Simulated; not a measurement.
Results of a calculation; reference values are marked as such.
Polarisability of the actinium ion Ac6+, [Hg] 6p3, at imaginary frequency. Level of theory: scalar-relativistic Kohn-Sham, exchange-only LDA, spin-unpolarised, spherical densities, finite nucleus; Fermi nuclear charge, rms radius 5.6697 fm (a radial shooting solver on a logarithmic mesh with Libxc functionals). Response by self-consistent Sternheimer equations with the Hartree and adiabatic exchange-only LDA kernel, the relativistic mass of each level held fixed and spin-orbit coupling left out.

w (hartree),alpha1(iw) (bohr^3)
0.00266,5.184
0.0143,5.184
0.0360,5.180
0.0697,5.166
0.118,5.133
0.186,5.060
0.280,4.912
0.413,4.635
0.605,4.157
0.892,3.439
1.35,2.547
2.12,1.660
3.59,0.9185
6.94,0.3779
17.5,0.09338

Static values: alpha1 = 5.184 bohr^3 (0.7682 angstrom^3; uncoupled 8.672). C6 = 28.17, triple-dipole C9 = 101.9 atomic units. One-pole (London) frequency 4 C6 / (3 alpha1^2) = 1.397 hartree, against 2.761 for minus the highest occupied eigenvalue.

The calculation behind this took 0.91 s of wall time on one thread (processor not recorded).
